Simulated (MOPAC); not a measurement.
MOPAC input (PM3):

```
PM3 1SCF GEO-OK AUX(PRECISION=9) THREADS=1
Hg2

Hg   -0.00000000 1   -0.00000000 1   -1.87332600 1
Hg    0.00000000 1    0.00000000 1    1.87332600 1
```

Output:

```
 *******************************************************************************
 **                                                                           **
 **                              MOPAC v23.2.5                                **
 **                                                                           **
 *******************************************************************************
 ** MOPAC's Digital Object Identifier: https://doi.org/10.5281/zenodo.6511958 **
 **                                                                           **
 ** Please cite the open-source release paper for use of this MOPAC version:  **
 ** J. E. Moussa and J. J. P. Stewart (2026)                                  **
 ** MOPAC: An open-source semiempirical molecular orbital program             **
 ** J. Open Source Softw., 11(119), 8025, https://doi.org/10.21105/joss.08025 **
 *******************************************************************************

                              PM3 CALCULATION RESULTS

 *******************************************************************************
 *  PM3        - The PM3 Hamiltonian to be used
 *  GEO-OK     - OVERRIDE INTERATOMIC DISTANCE AND OTHER SAFETY CHECKS
 *  1SCF       - DO 1 SCF AND THEN STOP
 *  AUX        - OUTPUT AUXILIARY INFORMATION
 *******************************************************************************
PM3 1SCF GEO-OK AUX(PRECISION=9) THREADS=1
 Hg2

   ATOM   CHEMICAL          X               Y               Z
  NUMBER   SYMBOL      (ANGSTROMS)     (ANGSTROMS)     (ANGSTROMS)

     1      Hg         -0.00000000  *  -0.00000000  *  -1.87332600  *
     2      Hg          0.00000000  *   0.00000000  *   1.87332600  *

          CARTESIAN COORDINATES

    NO.       ATOM           X           Y           Z

     1        Hg         -0.0000     -0.0000     -1.8733
     2        Hg          0.0000      0.0000      1.8733

 Hg: (PM3): J. J. P. STEWART, J. COMP. CHEM. 12, 320-341 (1991).

           Empirical Formula: Hg2  =     2 atoms

      MOLECULAR POINT GROUP   :   D*h

      RHF CALCULATION, NO. OF DOUBLY OCCUPIED LEVELS = 2

 -------------------------------------------------------------------------------
 PM3 1SCF GEO-OK AUX(PRECISION=9) THREADS=1
 Hg2

     1SCF WAS SPECIFIED, SO BFGS WAS NOT USED
     SCF FIELD WAS ACHIEVED

                              PM3 CALCULATION
                                                       MOPAC v23.2.5 Linux

          FINAL HEAT OF FORMATION =         27.72117 KCAL/MOL =     115.98536 KJ/MOL

          COSMO AREA              =         78.87 SQUARE ANGSTROMS
          COSMO VOLUME            =         53.73 CUBIC ANGSTROMS

          IONIZATION POTENTIAL    =         10.000913 EV
          HOMO LUMO ENERGIES (EV) =        -10.001  0.526
          NO. OF FILLED LEVELS    =          2
          MOLECULAR WEIGHT        =        401.1800         POINT GROUP:  D*h

          MOLECULAR DIMENSIONS (Angstroms)

            Atom       Atom       Distance
           Hg     2   Hg     1     3.74665
           Hg     2   Hg     1     0.00000
           Hg     1   Hg     2     0.00000

          SCF CALCULATIONS        =          1

   ATOM   CHEMICAL          X               Y               Z
  NUMBER   SYMBOL      (ANGSTROMS)     (ANGSTROMS)     (ANGSTROMS)

     1      Hg         -0.00000000  *  -0.00000000  *  -1.87332600  *
     2      Hg          0.00000000  *   0.00000000  *   1.87332600  *

                             CARTESIAN COORDINATES

   1   Hg       -0.000000000    -0.000000000    -1.873326000
   2   Hg        0.000000000     0.000000000     1.873326000

           Empirical Formula: Hg2  =     2 atoms

      MOLECULAR POINT GROUP   :   D*h

                  EIGENVALUES
 -12.29123 -10.00091   0.52571   0.91524   0.91524   1.01235   1.01235   1.34133

              NET ATOMIC CHARGES AND DIPOLE CONTRIBUTIONS

  ATOM NO.   TYPE          CHARGE      No. of ELECS.   s-Pop       p-Pop
    1         Hg          -0.000000        2.0000     1.99057     0.00943
    2         Hg           0.000000        2.0000     1.99057     0.00943
 DIPOLE           X         Y         Z       TOTAL
 POINT-CHG.     0.000     0.000     0.000     0.000
 HYBRID         0.000     0.000     0.000     0.000
 SUM            0.000     0.000     0.000     0.000

          ATOMIC ORBITAL ELECTRON POPULATIONS

     Atom    s        px        py        pz
    1 Hg   1.99057   0.00000   0.00000   0.00943
    2 Hg   1.99057   0.00000   0.00000   0.00943

 **********************
 *                    *
 * JOB ENDED NORMALLY *
 *                    *
 **********************

 == MOPAC DONE ==
```

The geometry given is a B3LYP-D3(BJ)/def2-TZVP minimum.
